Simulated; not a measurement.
The geometry has C3v symmetry (within 0.05 Å) and had no frequency check at the DFT level, so a distortion to lower symmetry isn't ruled out.

Species: C22Si22H42 nanodot (charge 0, multiplicity 1).

Calculation: the program with PBE-D3(BJ)/def2-SVP. No frequencies were computed at this level.

Input:
```yaml
crystal:
  periodic: [false, false, false]
  atoms:
    - { symbol: Si, position_ang: [-0.528765, -0.529991, -0.54002] }
    - { symbol: C, position_ang: [0.573761, 0.535549, 0.527873] }
    - { symbol: C, position_ang: [-1.662959, -1.633458, 0.519955] }
    - { symbol: C, position_ang: [-1.655301, 0.518933, -1.625001] }
    - { symbol: Si, position_ang: [-0.54389, 1.664, 1.620686] }
    - { symbol: C, position_ang: [0.549188, -1.632062, -1.648342] }
    - { symbol: Si, position_ang: [1.643526, -0.541152, 1.629483] }
    - { symbol: Si, position_ang: [1.658147, 1.628472, -0.526642] }
    - { symbol: Si, position_ang: [-2.733216, -0.512514, 1.613584] }
    - { symbol: Si, position_ang: [-2.728996, 1.63718, -0.536318] }
    - { symbol: C, position_ang: [-1.653777, 0.53422, 2.74488] }
    - { symbol: C, position_ang: [-1.624836, 2.6888, 0.555163] }
    - { symbol: Si, position_ang: [-0.542461, -2.727553, 1.648372] }
    - { symbol: Si, position_ang: [-0.518228, 1.658718, -2.703124] }
    - { symbol: C, position_ang: [0.566007, -1.614582, 2.723215] }
    - { symbol: C, position_ang: [0.564476, 2.718449, -1.648595] }
    - { symbol: Si, position_ang: [1.654852, -2.727169, -0.516972] }
    - { symbol: Si, position_ang: [1.605616, -0.523882, -2.729622] }
    - { symbol: C, position_ang: [2.736726, -1.622574, 0.567778] }
    - { symbol: C, position_ang: [2.72444, 0.531687, -1.620558] }
    - { symbol: C, position_ang: [-3.80162, 0.566998, 0.559543] }
    - { symbol: Si, position_ang: [-2.740606, -2.740323, -0.535803] }
    - { symbol: Si, position_ang: [-2.693584, -0.533773, -2.715899] }
    - { symbol: Si, position_ang: [-0.52614, -2.732364, -2.719462] }
    - { symbol: Si, position_ang: [-0.536551, -0.498039, 3.829066] }
    - { symbol: Si, position_ang: [-0.518922, 3.806679, -0.539906] }
    - { symbol: C, position_ang: [0.538522, -3.831507, 0.54774] }
    - { symbol: C, position_ang: [0.54467, 0.526883, -3.790644] }
    - { symbol: C, position_ang: [0.564763, 2.729005, 2.719132] }
    - { symbol: C, position_ang: [2.736487, 0.557403, 2.754753] }
    - { symbol: C, position_ang: [2.779056, 2.730047, 0.531301] }
    - { symbol: Si, position_ang: [3.824479, -0.538582, -0.52857] }
    - { symbol: C, position_ang: [-3.794983, -1.624412, -1.641859] }
    - { symbol: C, position_ang: [-1.604399, -3.823466, -1.599145] }
    - { symbol: C, position_ang: [-1.667519, -1.635206, -3.798205] }
    - { symbol: Si, position_ang: [1.627415, 1.632899, 3.800603] }
    - { symbol: Si, position_ang: [1.632262, 3.780591, 1.684994] }
    - { symbol: Si, position_ang: [3.803989, 1.63213, 1.615438] }
    - { symbol: Si, position_ang: [-4.918154, -0.524159, -0.532172] }
    - { symbol: Si, position_ang: [-0.533923, -4.883892, -0.543306] }
    - { symbol: Si, position_ang: [-0.522492, -0.529672, -4.887906] }
    - { symbol: C, position_ang: [0.585149, 0.57524, 4.926896] }
    - { symbol: C, position_ang: [0.551241, 4.896323, 0.536678] }
    - { symbol: C, position_ang: [4.91726, 0.538095, 0.561827] }
    - { symbol: H, position_ang: [-3.567099, -1.367316, 2.469832] }
    - { symbol: H, position_ang: [-3.528925, 2.463642, -1.378399] }
    - { symbol: H, position_ang: [-2.241755, 1.238423, 3.379658] }
    - { symbol: H, position_ang: [-2.223219, 3.350225, 1.206489] }
    - { symbol: H, position_ang: [-1.389284, -3.551371, 2.472373] }
    - { symbol: H, position_ang: [-1.363868, 2.457298, -3.592307] }
    - { symbol: H, position_ang: [1.186082, -2.25968, 3.329551] }
    - { symbol: H, position_ang: [1.183426, 3.372048, -2.306409] }
    - { symbol: H, position_ang: [2.47129, -3.562868, -1.381521] }
    - { symbol: H, position_ang: [2.451443, -1.428817, -3.558846] }
    - { symbol: H, position_ang: [3.413431, -2.270922, 1.173158] }
    - { symbol: H, position_ang: [3.363749, 1.180084, -2.265152] }
    - { symbol: H, position_ang: [-4.417224, 1.209268, 1.216153] }
    - { symbol: H, position_ang: [-3.543197, -3.543501, 0.294053] }
    - { symbol: H, position_ang: [-3.57707, 0.278609, -3.558394] }
    - { symbol: H, position_ang: [0.277851, -3.570661, -3.579674] }
    - { symbol: H, position_ang: [-1.396067, -1.377754, 4.663057] }
    - { symbol: H, position_ang: [-1.365605, 4.627245, -1.42061] }
    - { symbol: H, position_ang: [1.214401, -4.449921, 1.182487] }
    - { symbol: H, position_ang: [1.180664, 1.16863, -4.452339] }
    - { symbol: H, position_ang: [-0.096257, 3.369433, 3.353717] }
    - { symbol: H, position_ang: [3.350693, -0.126178, 3.436515] }
    - { symbol: H, position_ang: [3.393461, 3.388696, -0.093733] }
    - { symbol: H, position_ang: [4.641703, -1.350396, -1.37798] }
    - { symbol: H, position_ang: [-4.433866, -2.264323, -2.257515] }
    - { symbol: H, position_ang: [-2.25895, -4.429476, -2.252203] }
    - { symbol: H, position_ang: [-2.259582, -2.232498, -4.454893] }
    - { symbol: H, position_ang: [2.464841, 2.517946, 4.655822] }
    - { symbol: H, position_ang: [2.521372, 4.672034, 2.456962] }
    - { symbol: H, position_ang: [4.656007, 2.469299, 2.473293] }
    - { symbol: H, position_ang: [-5.746894, 0.339147, -1.413547] }
    - { symbol: H, position_ang: [-5.750001, -1.382646, 0.292846] }
    - { symbol: H, position_ang: [0.286896, -5.710911, -1.401319] }
    - { symbol: H, position_ang: [-1.387252, -5.742185, 0.323234] }
    - { symbol: H, position_ang: [0.296058, -1.403155, -5.74945] }
    - { symbol: H, position_ang: [-1.369909, 0.302773, -5.747446] }
    - { symbol: H, position_ang: [-0.100378, 1.161114, 5.620581] }
    - { symbol: H, position_ang: [1.206421, -0.100304, 5.582472] }
    - { symbol: H, position_ang: [-0.045946, 5.576865, 1.205032] }
    - { symbol: H, position_ang: [1.184596, 5.546269, -0.111284] }
    - { symbol: H, position_ang: [5.556078, -0.093925, 1.180207] }
    - { symbol: H, position_ang: [5.528139, 1.190628, -0.071883] }
basis:
  gaussian: { orbitals: def2-svp }
hamiltonian:
  xc: pbe
  dispersion: d3bj
relax:
  max_steps: 150
  f_tol: 0.02
scf:
  lower_state_search: "off"
```

Output:

```
Functional definition: PBE
these checks for a lower state are left out or cut short: stability, starts, cluster_reference, orbital_swaps, neighbouring_geometries, increment
10224 factors; their error is unknown
mean field evaluation 1: about -196517.9247 eV, gradient 2.2e2 eV
mean field evaluation 2: about -196279.8948 eV, gradient 3.6e2 eV
mean field evaluation 4: about -196631.0983 eV, gradient 3.6e1 eV
mean field evaluation 8: about -196634.4576 eV, gradient 6.6e-1 eV
mean field evaluation 16: about -196633.6284 eV, gradient 5.2e-2 eV
mean field -196633.62845274 eV, -7226.1525625778 hartree, gradient 5.2e-6 eV, S^2 0.000000; 0 other end points of the search recorded, 0 dependent functions left out
reference -196633.62854900 eV, -7226.1525661151 hartree; 241, 241 occupied and 673, 673 virtual orbitals, 10224 factors
relax step   1: F+E_penalty+E_count = -196641.16102336 eV  Δ(F+E_penalty+E_count) = +0.000e0 eV  max|allowed force component| = 2.189e0 eV/Å  Δτ_max = 0.0000 Å  (26 SCF iters, accepted)
these checks for a lower state are left out or cut short: stability, starts, cluster_reference, orbital_swaps, neighbouring_geometries, increment
10224 factors; their error is unknown
mean field evaluation 32: about -196635.9038 eV, gradient 5.3e-1 eV
mean field -196635.08258496 eV, -7226.2060009511 hartree, gradient 3.5e-6 eV, S^2 0.000000; 0 other end points of the search recorded, 0 dependent functions left out
reference -196635.08268148 eV, -7226.2060044982 hartree; 241, 241 occupied and 673, 673 virtual orbitals, 10224 factors
relax step   2: F+E_penalty+E_count = -196642.49201103 eV  Δ(F+E_penalty+E_count) = -1.331e0 eV  max|allowed force component| = 9.373e-1 eV/Å  Δτ_max = 0.1279 Å  (21 SCF iters, accepted)
these checks for a lower state are left out or cut short: stability, starts, cluster_reference, orbital_swaps, neighbouring_geometries, increment
10224 factors; their error is unknown
mean field -196635.40738755 eV, -7226.2179372261 hartree, gradient 2.3e-6 eV, S^2 0.000000; 0 other end points of the search recorded, 0 dependent functions left out
reference -196635.40748490 eV, -7226.2179408038 hartree; 241, 241 occupied and 673, 673 virtual orbitals, 10224 factors
relax step   3: F+E_penalty+E_count = -196642.76511943 eV  Δ(F+E_penalty+E_count) = -2.731e-1 eV  max|allowed force component| = 6.045e-2 eV/Å  Δτ_max = 0.0660 Å  (20 SCF iters, accepted)
these checks for a lower state are left out or cut short: stability, starts, cluster_reference, orbital_swaps, neighbouring_geometries, increment
10224 factors; their error is unknown
mean field -196635.40249706 eV, -7226.2177575040 hartree, gradient 1.7e-6 eV, S^2 0.000000; 0 other end points of the search recorded, 0 dependent functions left out
reference -196635.40259429 eV, -7226.2177610771 hartree; 241, 241 occupied and 673, 673 virtual orbitals, 10224 factors
relax step   4: F+E_penalty+E_count = -196642.76779169 eV  Δ(F+E_penalty+E_count) = -2.672e-3 eV  max|allowed force component| = 5.234e-3 eV/Å  Δτ_max = 0.0118 Å  (23 SCF iters, accepted)
Total energy: -196642.76788892 eV, -7226.4884306624 hartree
Atom 0 at    -0.540279    -0.542915    -0.541768 Å, force     0.000805    -0.000241     0.000279 eV/Å
Atom 1 at     0.562908     0.557697     0.558042 Å, force    -0.000727     0.000719     0.000302 eV/Å
Atom 2 at    -1.647931    -1.645296     0.559179 Å, force     0.001177     0.002014     0.001130 eV/Å
Atom 3 at    -1.643783     0.557376    -1.648797 Å, force     0.001143     0.000674     0.001081 eV/Å
Atom 4 at    -0.532469     1.664555     1.660630 Å, force     0.000862    -0.003634    -0.001576 eV/Å
Atom 5 at     0.557635    -1.651644    -1.646084 Å, force     0.001242     0.002337     0.001980 eV/Å
Atom 6 at     1.664850    -0.539833     1.663479 Å, force    -0.002937     0.000855    -0.002303 eV/Å
Atom 7 at     1.668645     1.658901    -0.539946 Å, force    -0.002195    -0.002418     0.000582 eV/Å
Atom 8 at    -2.740372    -0.535031     1.654172 Å, force     0.002566    -0.005234    -0.003094 eV/Å
Atom 9 at    -2.736365     1.656737    -0.543099 Å, force     0.000622    -0.004179    -0.004104 eV/Å
Atom 10 at    -1.619346     0.539673     2.743620 Å, force    -0.000737     0.003816    -0.002243 eV/Å
Atom 11 at    -1.615823     2.746428     0.531532 Å, force     0.000101    -0.000644     0.001859 eV/Å
Atom 12 at    -0.542779    -2.740193     1.656721 Å, force    -0.003806     0.001885    -0.003008 eV/Å
Atom 13 at    -0.534664     1.650358    -2.744254 Å, force    -0.003351    -0.003180     0.002523 eV/Å
Atom 14 at     0.534857    -1.621844     2.746052 Å, force     0.002903    -0.000009    -0.001428 eV/Å
Atom 15 at     0.542332     2.740845    -1.626545 Å, force     0.002982    -0.000711     0.000257 eV/Å
Atom 16 at     1.651983    -2.746407    -0.537517 Å, force    -0.002423     0.001591    -0.003805 eV/Å
Atom 17 at     1.656411    -0.547655    -2.741032 Å, force    -0.003125    -0.004999     0.002351 eV/Å
Atom 18 at     2.744532    -1.628038     0.536904 Å, force    -0.001859    -0.001182     0.002922 eV/Å
Atom 19 at     2.748619     0.527665    -1.623344 Å, force    -0.001524     0.003356    -0.000441 eV/Å
Atom 20 at    -3.834624     0.540036     0.532769 Å, force     0.001671     0.001944     0.001210 eV/Å
Atom 21 at    -2.745628    -2.740401    -0.544121 Å, force     0.001593     0.001195     0.001235 eV/Å
Atom 22 at    -2.741840    -0.546136    -2.743361 Å, force     0.001100     0.001584    -0.000020 eV/Å
Atom 23 at    -0.548830    -2.746477    -2.740936 Å, force     0.000925     0.000185     0.000011 eV/Å
Atom 24 at    -0.541034    -0.538638     3.875932 Å, force     0.001245     0.001268     0.000145 eV/Å
Atom 25 at    -0.534379     3.874576    -0.547970 Å, force     0.000463    -0.000584     0.000872 eV/Å
Atom 26 at     0.529916    -3.839569     0.538039 Å, force     0.000957     0.001578     0.000845 eV/Å
Atom 27 at     0.538746     0.527536    -3.838909 Å, force     0.000169     0.002310     0.002250 eV/Å
Atom 28 at     0.595435     2.749520     2.744728 Å, force    -0.002209     0.000916    -0.000804 eV/Å
Atom 29 at     2.751886     0.586464     2.747278 Å, force    -0.000092    -0.000947     0.000294 eV/Å
Atom 30 at     2.755350     2.744156     0.585358 Å, force    -0.000563    -0.000244    -0.002054 eV/Å
Atom 31 at     3.877605    -0.550987    -0.541865 Å, force     0.000168     0.000648     0.001430 eV/Å
Atom 32 at    -3.837669    -1.621468    -1.623884 Å, force     0.000831    -0.000826     0.000254 eV/Å
Atom 33 at    -1.629197    -3.837360    -1.621444 Å, force     0.000191     0.001458    -0.000525 eV/Å
Atom 34 at    -1.625182    -1.627321    -3.836169 Å, force     0.000840    -0.000704     0.001002 eV/Å
Atom 35 at     1.668511     1.664266     3.875889 Å, force     0.000228    -0.002152     0.000566 eV/Å
Atom 36 at     1.671336     3.876946     1.658263 Å, force     0.000951     0.000691     0.000087 eV/Å
Atom 37 at     3.883572     1.658226     1.661075 Å, force     0.000489    -0.000684    -0.000355 eV/Å
Atom 38 at    -4.959751    -0.538404    -0.545434 Å, force     0.000600    -0.001496    -0.001865 eV/Å
Atom 39 at    -0.550739    -4.961886    -0.541016 Å, force    -0.001432    -0.000268    -0.000760 eV/Å
Atom 40 at    -0.542717    -0.550893    -4.960868 Å, force    -0.002192    -0.002581    -0.000159 eV/Å
Atom 41 at     0.563084     0.562670     4.950921 Å, force     0.000034     0.000751    -0.000993 eV/Å
Atom 42 at     0.568651     4.950920     0.552822 Å, force     0.001586    -0.000498     0.000876 eV/Å
Atom 43 at     4.955716     0.550959     0.558528 Å, force    -0.000577     0.000701     0.000065 eV/Å
Atom 44 at    -3.613981    -1.406903     2.525718 Å, force    -0.000114     0.000838     0.000593 eV/Å
Atom 45 at    -3.606410     2.527932    -1.418858 Å, force    -0.000417     0.000788     0.000863 eV/Å
Atom 46 at    -2.267995     1.186828     3.377701 Å, force    -0.000021    -0.001413     0.001912 eV/Å
Atom 47 at    -2.264863     3.383023     1.175822 Å, force     0.000807     0.001433    -0.000876 eV/Å
Atom 48 at    -1.418384    -3.609622     2.528733 Å, force     0.000645    -0.000161    -0.000016 eV/Å
Atom 49 at    -1.407474     2.520878    -3.617869 Å, force     0.000274     0.001473    -0.000338 eV/Å
Atom 50 at     1.178401    -2.272452     3.381795 Å, force    -0.000298     0.000622     0.001401 eV/Å
Atom 51 at     1.188239     3.373956    -2.277393 Å, force    -0.001096     0.001561     0.001190 eV/Å
Atom 52 at     2.521649    -3.620438    -1.410779 Å, force     0.000416    -0.000780     0.000194 eV/Å
Atom 53 at     2.526126    -1.424937    -3.611029 Å, force     0.000234     0.001153    -0.001373 eV/Å
Atom 54 at     3.377981    -2.278836     1.182530 Å, force     0.001574     0.001466    -0.000478 eV/Å
Atom 55 at     3.384853     1.170293    -2.274387 Å, force     0.000935    -0.000269     0.001081 eV/Å
Atom 56 at    -4.468610     1.189072     1.178573 Å, force    -0.001364    -0.001267    -0.000210 eV/Å
Atom 57 at    -3.618735    -3.609602     0.330009 Å, force    -0.000713    -0.000894    -0.000866 eV/Å
Atom 58 at    -3.611904     0.328013    -3.615638 Å, force    -0.000253    -0.000998    -0.000836 eV/Å
Atom 59 at     0.322379    -3.620496    -3.612260 Å, force    -0.000368     0.000036     0.000568 eV/Å
Atom 60 at    -1.418167    -1.412089     4.742254 Å, force    -0.000691    -0.000145    -0.000264 eV/Å
Atom 61 at    -1.409748     4.738895    -1.425181 Å, force     0.000890     0.000922    -0.000256 eV/Å
Atom 62 at     1.175284    -4.475507     1.185595 Å, force    -0.000309    -0.000762    -0.000718 eV/Å
Atom 63 at     1.186649     1.172749    -4.474659 Å, force    -0.000864    -0.000908    -0.000710 eV/Å
Atom 64 at    -0.057627     3.388977     3.382275 Å, force     0.002023     0.000985     0.000647 eV/Å
Atom 65 at     3.388999    -0.067320     3.386423 Å, force     0.000541     0.001540     0.000619 eV/Å
Atom 66 at     3.394389     3.380598    -0.069142 Å, force     0.000688     0.000308     0.000612 eV/Å
Atom 67 at     4.741150    -1.429260    -1.416844 Å, force     0.000761    -0.000402    -0.000509 eV/Å
Atom 68 at    -4.473800    -2.268142    -2.269931 Å, force    -0.000485     0.001759     0.001222 eV/Å
Atom 69 at    -2.277234    -4.471858    -2.267714 Å, force     0.001606    -0.001009     0.001396 eV/Å
Atom 70 at    -2.272692    -2.273864    -4.470907 Å, force     0.000982     0.001501    -0.000932 eV/Å
Atom 71 at     2.542434     2.536446     4.747392 Å, force    -0.000082     0.000178    -0.001187 eV/Å
Atom 72 at     2.544588     4.749918     2.529579 Å, force     0.000987    -0.001672     0.000708 eV/Å
Atom 73 at     4.757534     2.530244     2.532595 Å, force    -0.001000     0.000667     0.000947 eV/Å
Atom 74 at    -5.846995     0.323834    -1.409628 Å, force    -0.000510     0.000729    -0.000418 eV/Å
Atom 75 at    -5.851072    -1.398679     0.316530 Å, force    -0.000352    -0.000175     0.000716 eV/Å
Atom 76 at     0.309965    -5.852025    -1.403831 Å, force     0.000419    -0.000258    -0.000016 eV/Å
Atom 77 at    -1.414562    -5.850316     0.320409 Å, force     0.000017    -0.000212     0.000676 eV/Å
Atom 78 at     0.316991    -1.416751    -5.848994 Å, force     0.000031    -0.000601    -0.000380 eV/Å
Atom 79 at    -1.403434     0.311518    -5.851329 Å, force    -0.000918     0.000170    -0.000565 eV/Å
Atom 80 at    -0.068567     1.195649     5.611528 Å, force    -0.001071     0.001697    -0.000921 eV/Å
Atom 81 at     1.194396    -0.070777     5.611434 Å, force     0.000939    -0.001078    -0.000766 eV/Å
Atom 82 at    -0.063613     5.612461     1.184233 Å, force    -0.000760    -0.000521     0.000661 eV/Å
Atom 83 at     1.201273     5.610234    -0.080571 Å, force     0.000599    -0.001120    -0.000439 eV/Å
Atom 84 at     5.615459    -0.081686     1.191452 Å, force    -0.001354    -0.000994     0.000407 eV/Å
Atom 85 at     5.616913     1.180764    -0.075728 Å, force    -0.001023     0.000757    -0.000211 eV/Å
Dipole moment:     0.317857     0.317703     0.317842 e Å
Checks for a lower state left out: stability, starts, cluster_reference, orbital_swaps, neighbouring_geometries, increment
```

Cost: roughly 16 core-minutes.
